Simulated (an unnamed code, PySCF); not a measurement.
Si(F)3(Me) (CH₃F₃Si), SMILES [Si](F)(C)(F)F.

Coordinates come from a ωB97X-D3(BJ)/def2-SVP optimisation.

Vertical ionisation energy (IE) and electron affinity (EA) in eV. Rows of orbital energies are one-electron estimates. Where ΔSCF, EOM or ADC give a negative EA the extra electron is unbound and the value depends on the basis.

```json
[
 {"level": "−ε(HOMO), −ε(LUMO), CAM-B3LYP/def2-TZVP (PySCF)", "IE": "12.00", "EA": "-1.52"},
 {"level": "ΔSCF, PBE0/def2-SVPD (unnamed code), final states of multiplicity 2 and 2", "IE": "13.09", "EA": "-1.31"}
]
```

Q: What vertical singlet–triplet gap does ΔSCF give with PBE0/def2-SVPD (unnamed code)? (An estimate is asked for; the answer gives what the named calculation found.)

A: 9.28 eV (triplet above singlet where positive).
